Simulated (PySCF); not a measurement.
An unknown is described by computed data only.

Elements present: Al, C, H and S. Monoisotopic mass: 146.0710 u.

- UV, strongest line: among the 15 lowest singlet transitions: S7 at 6.77 eV (183 nm, f = 0.160) [TDDFT CAM-B3LYP/def2-SVPD]
- 13C NMR: chemical shifts (computed TMS as zero) by class: 51.5 (1 C), 41.5 (3 C), -1.3 (2 C) ppm [GIAO B3LYP/pcSseg-1 (pcSseg-2 on Al)]
- NMR, other nuclei: isotropic shieldings of nuclei other than C and H, by class: 249 (1 Al), 474 (1 S) ppm [GIAO B3LYP/pcSseg-1 (pcSseg-2 on Al)]
- UV, first state: lowest singlet excitation: 4.11 eV (302 nm, f = 0.000) [TDDFT CAM-B3LYP/def2-SVPD]
- Dipole: 1.78 D [CAM-B3LYP/def2-SVPD]
- Rotational structure: rotational constants A, B, C: 2.021, 0.873, 0.803 GHz [PBE0-D3(BJ)/def2-SVP]

Gas-phase values; electronic properties from PySCF, density fitting. Levels stand in brackets. Geometry: PBE0-D3(BJ)/def2-SVP, one conformer, isolated molecule. NMR values are class means; diastereotopic atoms form classes of their own.

**Question.** Which formula fits the mass and the elements?

**Answer.** C6H15AlS (calculated 146.0710). No other formula that holds each of these elements comes within 0.0003 u with a fitting electron parity and a possible valence count.

**Question.** Give a SMILES that accounts for the data.

**Answer.** 6 carbons fall into 3 classes; from least to most shielded: carbon bonded to 3 C and S (51.5 ppm), carbon bonded to C and 3 H (41.5 ppm, 3 C, up to 5.2 ppm apart in this geometry), carbon bonded to Al and 3 H (-1.3 ppm, 2 C). The other shieldings belong to: 249 ppm, aluminium bonded to 2 C and S; 474 ppm, sulfur bonded to Al and C. By its constants the optimised geometry is an asymmetric top. Structure: AlMe2(StBu) (`[CH3][Al]([CH3])[S]C(C)(C)C`). Computed isomers that give other values at the same levels: `C[C@@H]1C[C@H]1[AlH2-][S+](C)C` (rotational constant A: 2.299 GHz; this holds for the one conformer computed). The assignments are read from this structure; whether some other isomer fits the data as well wasn't checked.

Wall times with 23 atoms in the input: B3LYP/pcSseg-1 Al:pcSseg-2 NMR shielding, 19 s on 2 threads; TDDFT CAM-B3LYP/def2-SVPD, 51 s on 2 threads; PBE0-D3(BJ)/def2-SVP geometry optimisation (2 runs), 53 s to 5.8 min each on 1 to 2 threads. They ran on Intel Xeon 6975P-C (where recorded). Each time covers all that its run computed. Some hosts were shared with other jobs.
